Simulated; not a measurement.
Results of a calculation; reference values are marked as such.
The curium ion Cm31+, 65 electrons, occupied as [Kr] 4d10 4f14 5s2 5p2.75 5d0.25 (fractional occupations, a model configuration). Level of theory: scalar-relativistic Kohn-Sham, BLYP, spin-polarised, spherical densities, finite nucleus; open shells are filled with parallel spins first (spin-orbit coupling, left out, can overturn this in heavy ions); Fermi nuclear charge, rms radius 5.8153 fm (a radial shooting solver on a logarithmic mesh with Libxc functionals).

Normalised radial functions P(r) = r R(r), r in bohr:

```
   r/bohr * 4f up, o 4f down (the largest magnitude, 1.87, reaches the edge; | marks zero, & curves that meet)
0.0005925 &
0.0007715 &
 0.001005 &
 0.001308 &
 0.001703 &
 0.002218 &
 0.002888 &
 0.003761 &
 0.004897 &
 0.006377 &
 0.008303 &
  0.01081 &
  0.01408 &
  0.01819 &
  0.02368 &
  0.03083 |&
  0.04015 | &
  0.05228 |   &
  0.06808 |       &
  0.08864 |             &
   0.1154 |                       &
   0.1503 |                                    &
   0.1957 |                                                &
   0.2548 |                                                      &
   0.3318 |                                                  &
   0.4286 |                                     &
   0.5582 |                    &
   0.7268 |       &
   0.9464 | &
    1.232 &
    1.605 &
    2.089 &
```

4f up: eigenvalue -1329.1 eV, 0 radial nodes, <r> = 0.318 bohr, 90 % of the charge inside 0.485 bohr. 4f down: eigenvalue -1327.5 eV, 0 radial nodes, <r> = 0.317 bohr, 90 % of the charge inside 0.484 bohr.

Run time: the run behind this took 0.35 s (wall time) on one thread (processor not recorded).
